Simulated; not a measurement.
Reactions of C₂H₈FNOSn, SMILES `C[NH][SnH]([F])[O]C`.

Calculated with an electronic-structure code (gas phase, PBE0-D4/def2-TZVP geometries, no zero-point term in ΔE). CBS: MP2 limit from def2 TZ/QZ plus the TZ coupled-cluster correction, frozen cores. This one scheme is used for every species, atoms too. Functionals use def2-TZVPP. B3LYP here is the variant with VWN-RPA as its local correlation; programs differ in this. No spin–orbit coupling; open shells (•) take unrestricted orbitals. Spin–orbit coupling would lower the free atoms: a little for C, F, O; strongly for Sn. Elements past krypton have def2 core potentials. For Sn, W outer-core shells are correlated without core-valence functions, so the limit isn't a true one: a few kJ/mol of doubt a bond, and 10 to 20 or more in all where bonds break to atoms. Scalar relativity is left out up to krypton. Each species was taken in one conformer, which may not be the lowest.

| reaction | CCSD/CBS(def2) (kJ/mol) | ωB97M-V (kJ/mol) | B3LYP-D4 (kJ/mol) | CCSD(T)/CBS(def2) (kJ/mol) |
| --- | --- | --- | --- | --- |
| `C[NH][SnH]([F])[O]C` → `C[O][SnH2][F]` + `C=N` | 129 | 124 | 118 | 131 |
| `C[NH][SnH]([F])[O]C` + `C[NH][ZnH]` → `C[NH][SnH2][O]C` + `FC[NH][ZnH]` | 106 | 95 | 96 | 106 |
| `C[NH][SnH]([F])[O]C` → 2 C• + F• + 8 H• + N• + O• + Sn• | 4862 | 4918 | 4906 | 4943 |
| `C[NH][SnH]([F])[O]C` + `O[SiH3]` → `C[O][SnH]([F])[O][SiH3]` + CH₃NH₂ | -47 | -45 | -46 | -46 |
| `C[NH][SnH]([F])[O]C` + `C[SiH](S)Cl` → `C[O][SnH]([F])[Cl]` + `CN[SiH](C)S` | -44 | -46 | -48 | -42 |
| `C[NH][SnH]([F])[O]C` + H₂ → `C[O][SnH2][F]` + CH₃NH₂ | -16 | -20 | -18 | -10 |
| `C[NH][SnH]([F])[O]C` + CH₃OH → `C[O][SnH]([F])[O]C` + CH₃NH₂ | -23 | -23 | -25 | -23 |
| `C[NH][SnH]([F])[O]C` → `C[O][Sn][F]` + CH₃NH₂ | -54 | -59 | -80 | -50 |
| `C[NH][SnH]([F])[O]C` + `[NH2][W](=[O])(=[S])[Cl]` → `C[NH][SnH]([F])[Cl]` + `C[O][W]([NH2])(=[O])=[S]` | -51 | -56 | -56 | -47 |
| `C[NH][SnH]([F])[O]C` + HCl → `C[O][SnH]([F])[Cl]` + CH₃NH₂ | -91 | -94 | -94 | -88 |

Largest T1 diagnostic: 0.022, for `[NH2][W](=[O])(=[S])[Cl]`.

Wall times of runs on species here (2 to 14 atoms): PBE0-D4/def2-TZVPP single point (20 runs), 0.05 to 4.8 s each on 2 to 4 threads, plus one NVIDIA H100 GPU for 5 of the runs; PBE0-D4/def2-TZVP vibrational analysis (15 runs), 0.15 s to 4.4 min each on 2 to 4 threads, plus one NVIDIA H100 GPU for one of the runs. They ran on various AMD EPYC, Arm Neoverse and Intel Xeon processors (where recorded). Some hosts and some GPUs were shared, and the program was a development build.
